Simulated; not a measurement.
Values are calculated unless marked as measured or tabulated.
Es64+, configuration [Ar] 3d10 4s2 4p5 (the NIST ground configuration). Code: a radial shooting solver on a logarithmic mesh with Libxc functionals. Model: scalar-relativistic Kohn-Sham, PBE, spin-unpolarised, spherical densities, point nucleus.

Unscreened Slater integrals over Kohn-Sham orbitals (cm^-1).

F0(4p,4p): 718300
F2(4p,4p): 370660
F0(4p,4s): 737060
G1(4p,4s): 488470
F0(4p,3d): 906350
F2(4p,3d): 269380
G1(4p,3d): 86806
G3(4p,3d): 88777
F0(4p,3p): 891950
F2(4p,3p): 286090
G0(4p,3p): 79008
G2(4p,3p): 94270
F0(4s,4s): 758530
F0(4s,3d): 942980
G2(4s,3d): 95990
F0(4s,3p): 927190
G1(4s,3p): 98318
F0(3d,3d): 1613400
F2(3d,3d): 828330
F4(3d,3d): 534480
F0(3d,3p): 1513800
F2(3d,3p): 727650
G1(3d,3p): 792180
G3(3d,3p): 525530
F0(3p,3p): 1458100
F2(3p,3p): 724940

Derived for the open shells (J is the average intra-shell exchange parameter used in DFT+U). 4p: J = F2/5 = 74130 cm^-1.

Time and hardware: the run behind this took 0.1 s of wall time on one thread (processor not recorded).
